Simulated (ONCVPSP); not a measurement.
**An odd input for ONCVPSP 4.0.1 (Pt (Z = 78))**

Command:

```bash
oncvpspr.x < Pt.dat > Pt.out
```

Input:

```
# ATOM AND REFERENCE CONFIGURATION
# atsym  z   nc   nv     iexc    psfile
  Pt 78.00   10    4        3      upf
#
#   n    l    f
    1    0    2.00
    2    0    2.00
    2    1    6.00
    3    0    2.00
    3    1    6.00
    3    2   10.00
    4    0    2.00
    4    1    6.00
    4    2   10.00
    4    3   14.00
    5    0    2.00
    5    1    6.00
    5    2    9.50
    6    0    0.50
#
# PSEUDOPOTENTIAL AND OPTIMIZATION
# lmax
    2
#
#   l,   rc,      ep,       ncon, nbas, qcut
    0    1.60    0.00    3    8    6.30
    1    1.20    0.00    3    7    7.00
    2    1.70    0.00    3    6    5.60
#
# LOCAL POTENTIAL
# lloc, lpopt,  rc(5),   dvloc0
    4    7    1.05    0.00
#
# VANDERBILT-KLEINMAN-BYLANDER PROJECTORs
# l, nproj, debl
    0    2    2.70
    1    2    3.60
    2    2    1.10
#
# MODEL CORE CHARGE
# icmod, fcfact, rcfact
    2    0.55    0.85
#
# LOG DERIVATIVE ANALYSIS
# epsh1, epsh2, depsh
   -5.00    5.00    0.04
#
# OUTPUT GRID
# rlmax, drl
    6.00    0.01
#
# TEST CONFIGURATIONS
# ncnf
    4
# nvcnf
#   n    l    f
    4
    5    0    2.00
    5    1    6.00
    5    2    9.00
    6    0    1.00
#
    4
    5    0    2.00
    5    1    6.00
    5    2    9.00
    6    0    0.00
#
    4
    5    0    2.00
    5    1    6.00
    5    2    8.00
    6    0    0.00
#
    4
    5    0    2.00
    5    1    6.00
    5    2    7.00
    6    0    0.00
#
```

This is an input that runs to its end, with one change: lpopt set to 7. The unchanged file is no sound one. Note: no bound ghost flagged; GHOST(+) flagged for s at 59.3 eV, d3/2 at 94.0 eV, p3/2 at 353.8 eV.

Q: How does the run end?

A: The program refuses the input: "test_data: must have 1 <= lpopt <= 5".

```
ONCVPSP  (Optimized Norm-Conservinng Vanderbilt PSeudopotential)
relativistic version 4.0.1

test_data: must have 1 <= lpopt <= 5
ERROR: test_data found   1 ERROR; stopping
```
